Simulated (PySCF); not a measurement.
# Rf⁵⁹⁺: ionisation energy

Rf⁵⁹⁺ [Kr] 4d9 [4d3/2^4 4d5/2^5, M_J = 5/2] → Rf⁶⁰⁺ [Kr] 4d8 [4d3/2^4 4d5/2^4, M_J = 4], as a difference of total energies. Calculation: PySCF 2.14, in an uncontracted even-tempered set (16 s from 10 bohr⁻², ratio 2.8; 14 p from 13 bohr⁻², ratio 2.8; 9 d from 13 bohr⁻², ratio 2.8; 3 f from 56 bohr⁻², ratio 3); the two-component X2C-1e Hamiltonian. Correlated levels: [Ar] 3d10 frozen; the 88 highest virtual spinors dropped. "Screened" scales the spin-orbit matrix elements by Boettger's factors to mimic the two-electron term; Breit and QED terms are absent.

```csv
method,ionisation energy (eV)
GHF (spin-free),3980.5
GMP2 (spin-free),3981.1
GHF (screened spin-orbit),3936.7
GMP2 (screened spin-orbit),3937.2
```

Breit and QED terms and the two-electron picture change are absent.

The spin-free rows relax to the high-spin LS determinant and lack the spin-orbit shift.

The labels give the starting determinants; with spin-orbit coupling the two ends relaxed to ⟨J²⟩ = 8.75, ⟨L²⟩ = 6.43, ⟨S²⟩ = 1.18 and ⟨J²⟩ = 20.00, ⟨L²⟩ = 13.78, ⟨S²⟩ = 2.09.

For comparison: 3938 ± 7 eV (theoretical estimate listed by NIST; NIST Atomic Spectra Database, ionization energies).
